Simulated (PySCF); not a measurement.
**Mc(111+) (moscovium, charge +111): Hartree-Fock from Schrödinger to Dirac-Coulomb-Breit**

Occupied: 1s1/2, 2s1/2. Hartree-Fock calculated with PySCF 2.14 in an uncontracted even-tempered set (15 s from 46 bohr⁻², ratio 2.7; 14 p from 55 bohr⁻², ratio 2.7), Gaussian nucleus throughout. NR is non-relativistic, sf-X2C the spin-free one-electron X2C Hamiltonian, X2C adds the bare one-electron spin-orbit term, X2C-SNSO screens it by Boettger's factors, DC is four-component Dirac-Coulomb, and the Gaunt and Breit terms are added at first order (total energies over the DC spinors, levels after relaxing the spinors in that mean field). QED terms are absent. Levels marked empty are virtual spinors of this ion.

```csv
Hamiltonian,E (hartree),E − E(DC) (hartree),CPU seconds
NR,-16347.7002,4850.3940,0.22
sf-X2C,-21173.0891,25.0050,0.14
X2C,-21173.0891,25.0050,0.14
X2C-SNSO,-21173.0891,25.0050,0.14
DC,-21198.0941,0.0000,2.3
DC+Gaunt,-21163.0268,35.0673,4.1
DC+Breit,-21163.9390,34.1551,31
```

Give the 2p spin-orbit interval with each Hamiltonian that has one.

X2C 13710; X2C-SNSO 13350; DC 13500; DC+Gaunt 13380; DC+Breit 13380 (eV).

```csv
level (eV),NR,sf-X2C,X2C,X2C-SNSO,DC,DC+Gaunt,DC+Breit
1s1/2,-176713.2,-225306.8,-225306.8,-225306.8,-225880.5,-225053.6,-225065.6
2s1/2,-43272.8,-58740.7,-58740.7,-58740.7,-58839.0,-58720.8,-58733.1
2p1/2 (empty),-42616.4,-47192.4,-58038.7,-57722.0,-57890.7,-57685.2,-57703.6
2p3/2 (empty),-42616.4,-47192.4,-44326.7,-44369.7,-44385.8,-44305.3,-44325.6
3s1/2 (empty),-18839.0,-23982.9,-23982.9,-23982.9,-24009.3,-23978.2,-23983.1
```

Weight of the small component: 1s1/2 0.222, 2s1/2 0.0575, 2p1/2 0.0578, 2p3/2 0.0441, 3s1/2 0.0235.

The whole ladder took 39 s of wall time on 1 thread of Neoverse-V2 (shared host), launched as `OMP_NUM_THREADS=1 python relrun3.py TASK.json OUT` (a driver that calls PySCF for each Hamiltonian).
